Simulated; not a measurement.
All-electron atom: Cf40+ in [Kr] 4d10 4f12.

All-electron calculation, scalar-relativistic Kohn-Sham, PBE, spin-unpolarised, spherical densities, point nucleus. Program: a radial shooting solver on a logarithmic mesh with Libxc functionals.

Energy parts (hartree):
| part | energy |
|---|---|
| total | -32080.5523 |
| kinetic | 39126.8226 |
| electron-nucleus | -79213.5670 |
| Hartree | 8477.8242 |
| exchange-correlation | -471.6320 |

Orbitals (lengths in bohr, moments of r in powers of bohr; <r^-3> diverges for s and p1/2):
[
 {"orbital": "1s", "occ.": "2", "eigenvalue (hartree)": "-5046.326", "<r^-3>": "-", "<1/r>": "139.0", "<r>": "0.01236"},
 {"orbital": "2s", "occ.": "2", "eigenvalue (hartree)": "-1010.364", "<r^-3>": "-", "<1/r>": "32.77", "<r>": "0.05187"},
 {"orbital": "2p", "occ.": "6", "eigenvalue (hartree)": "-827.9277", "<r^-3>": "62600", "<1/r>": "26.22", "<r>": "0.04933"},
 {"orbital": "3s", "occ.": "2", "eigenvalue (hartree)": "-298.7981", "<r^-3>": "-", "<1/r>": "12.01", "<r>": "0.1338"},
 {"orbital": "3p", "occ.": "6", "eigenvalue (hartree)": "-248.8553", "<r^-3>": "15670", "<1/r>": "10.20", "<r>": "0.1396"},
 {"orbital": "3d", "occ.": "10", "eigenvalue (hartree)": "-210.2938", "<r^-3>": "1637", "<1/r>": "9.388", "<r>": "0.1273"},
 {"orbital": "4s", "occ.": "2", "eigenvalue (hartree)": "-114.8962", "<r^-3>": "-", "<1/r>": "5.355", "<r>": "0.2836"},
 {"orbital": "4p", "occ.": "6", "eigenvalue (hartree)": "-98.21817", "<r^-3>": "4493", "<1/r>": "4.652", "<r>": "0.3060"},
 {"orbital": "4d", "occ.": "10", "eigenvalue (hartree)": "-83.28988", "<r^-3>": "443.3", "<1/r>": "4.241", "<r>": "0.3122"},
 {"orbital": "4f", "occ.": "12", "eigenvalue (hartree)": "-68.43331", "<r^-3>": "105.6", "<1/r>": "3.942", "<r>": "0.2956"},
 {"orbital": "5s", "occ.": "0", "eigenvalue (hartree)": "-58.76030", "<r^-3>": "-", "<1/r>": "2.777", "<r>": "0.5259"},
 {"orbital": "5p", "occ.": "0", "eigenvalue (hartree)": "-52.21880", "<r^-3>": "1628", "<1/r>": "2.486", "<r>": "0.5679"}
]

The highest occupied level is 4f at -1862.2 eV. For comparison, the ionisation energy in NIST's Atomic Spectra Database is 1790 eV (theoretical). In exact Kohn-Sham theory the highest level is minus the ionisation energy, but local and semilocal functionals leave it too shallow, through self-interaction and a potential that decays too fast; potentials with the right tail come closer. The density falls to 0.001 e/bohr^3 at r = 0.97 bohr. Summed over all electrons, <r^2> = 3.527 bohr^2, which gives a Langevin (diamagnetic) susceptibility term of -2.79 x 10^-6 cm^3/mol.

Beside tabulated values, note that spin-unpolarised runs miss the spin-polarisation part of the exchange energy of open shells, and scalar-relativistic runs lack spin-orbit coupling.

The run behind this took 0.13 s of wall time on one thread (processor not recorded).
